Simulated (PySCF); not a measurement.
# NMR data sheet: C$_{4}$H$_{13}$FOSi$_{3}$

- Formula: C4H13FOSi3
- SMILES: CCO/C(=C\[SiH2]F)[SiH2][SiH3]
- InChI: InChI=1S/C4H13FOSi3/c1-2-6-4(9-7)3-8-5/h3H,2,8-9H2,1,7H3/b4-3+
- Point group of the computed structure: C1
- Degrees of unsaturation: 1
- Carbon signals: 4
- Proton signals: 6

Numbering as in the mapped SMILES `[CH3:1][CH2:2][O:3]/[C:4](=[CH:5]\[SiH2:6][F:7])[SiH2:8][SiH3:9]`; H(Xn) means a hydrogen on atom n.

Computed data (PySCF 2.14): geometry: GFN2-xTB, σ from GIAO-PBE0/pcSseg-1. Non-relativistic, averaged over atoms made equivalent by symmetry, fast rotation or ring inversion, one computed conformer, in vacuum.

Chemical shifts δ = σref − σ; 1H, 13C, 29Si vs TMS; 19F vs CFCl3; 17O vs H2O, all at this level.

| carbon | δC, type | δH (multiplicity) | HMBC from (2–3 bonds) | span of the C tensor (ppm) |
| --- | --- | --- | --- | --- |
| C1 | 17.8, CH3 | 1.36 (t) | H(C2) | 33 |
| C2 | 70.2, CH2 | 4.03 (q) | H(C1) | 76 |
| C4 | 179.8, C | – | H(Si6), H(C5), H(Si8), H(C2), H(Si9) | 198 |
| C5 | 122.7, CH | 5.46 (m) | H(Si6), H(Si8) | 186 |

Other nuclei:
| atoms | nucleus | environment | δ (ppm) | σ (ppm) |
| --- | --- | --- | --- | --- |
| H(Si6) | 1H | hydrogen on a silicon bonded to C, F | 5.53 | 26.19 |
| H(Si8) | 1H | hydrogen on a silicon bonded to C, Si | 4.35 | 27.36 |
| H(Si9) | 1H | hydrogen on a silicon bonded to Si | 3.58 | 28.14 |
| F7 | 19F | fluorine bonded to Si | -231.9 | 402.8 |
| Si6 | 29Si | silicon bonded to C, F, 2 H | -7.5 | 356.7 |
| Si8 | 29Si | silicon bonded to C, Si, 2 H | -83.5 | 432.6 |
| Si9 | 29Si | silicon bonded to Si, 3 H | -113.5 | 462.6 |
| O3 | 17O | ether oxygen | 162.0 | 174.1 |

1. Carbon types of the structure: 1 × C, 1 × CH, 1 × CH2, 1 × CH3, leaving 7 H on heteroatoms.
2. δC 179.8: alkene carbon bearing oxygen; an sp2 carbon further deshielded by the attached heteroatom.
3. δC 122.7: β carbon of an enol-ether or enamine type C=C.
4. δC 70.2: sp3 CH2 bonded to O; pulled downfield by the heteroatom.
5. δC 17.8: methyl carbon; a saturated carbon with 1 carbon neighbour and no heteroatom attached.
6. δH 5.46: hydrogen on a β carbon of an enol-ether or enamine type C=C; olefinic region.

Splittings by 19F in the carbon and heteronuclear signals aren't shown, as no couplings were computed. Shifts are as computed. Against solution values, carbons near 30 ppm lie about +3 ppm off and those near 130 ppm about +5 ppm. Of 1211 compounds with measured shifts, 218 miss one by over three times the rms of a fit or turn the order of signals round; such compounds aren't used in these exercises. Unscaled 19F shifts against computed CFCl3 carry errors that often reach 10 to 50 ppm. Experimental scales use liquid or dissolved standards, which lie at an offset from isolated H2O (liquid H2O: subtract about 36 ppm). Multiplicities follow the n + 1 count of equivalent neighbours, as no J values were calculated; m marks all less simple cases, F and P coupling included.

The PBE0/pcSseg-1 NMR shielding run behind this (22 atoms in its input) took 53 s on one thread of Arm Neoverse V1, with a peak memory of 1.1 GiB. The host was shared with other jobs.
